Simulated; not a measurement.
System: chloro(2-methylpropyl)silane, C4H11ClSi (charge 0, singlet). SMILES: CC(C[SiH2]Cl)C
Geometry from a B3LYP-D3(BJ)/def2-TZVP optimisation:
```
C
H 1 1.0945
C 1 1.5288 2 107.88
H 3 1.0913 1 112.00 2 -56.79
H 3 1.0914 4 107.54 1 -121.96
H 3 1.0937 4 107.77 5 -115.94
C 1 1.5293 2 107.89 3 119.77
H 7 1.0918 1 111.27 2 60.38
H 7 1.0921 8 107.99 1 122.17
H 7 1.0936 8 107.81 9 116.23
C 1 1.5386 2 107.60 3 -120.98
H 11 1.0948 1 109.66 2 -63.91
H 11 1.0981 12 105.95 1 118.34
Si 11 1.8697 12 107.00 13 113.75
H 14 1.4775 11 113.12 12 -168.02
H 14 1.4786 15 109.20 4 -167.36
Cl 14 2.0776 15 106.84 16 -115.85
```
Charge 0, spin multiplicity 1.

Wanted: atomisation energy (electronic, to ground-state atoms); the coupled-cluster value holds the core correlation from cc-pwCVTZ, in kJ/mol. Cores are frozen in the correlated levels unless marked. Open shells are spin-unrestricted. Spin-orbit coupling is left out. No relativistic terms. CBS(X,Y): correlation extrapolated as X^-3; Hartree-Fock from the larger set.

Level to compare with: CCSD(T)/CBS(cc-pV(T+d)Z,cc-pV(Q+d)Z) plus the core term, 6415.0 kJ/mol. It is a level with limits of its own, and the differences hold the functionals' basis error too.

Rank these functionals by how close they come to CCSD(T)/CBS(cc-pV(T+d)Z,cc-pV(Q+d)Z), closest first: r2SCAN0/def2-TZVPD; wB97M-V/def2-TZVPD; SVWN5/def2-TZVPD; PBE/def2-TZVPD.

PBE/def2-TZVPD (GGA, 6415.8 kJ/mol, difference 0.8), wB97M-V/def2-TZVPD (range-separated hybrid meta-GGA with VV10, 6401.4 kJ/mol, difference -13.6), r2SCAN0/def2-TZVPD (hybrid meta-GGA, 6341.3 kJ/mol, difference -73.7), SVWN5/def2-TZVPD (LDA, 7178.7 kJ/mol, difference 763.7)
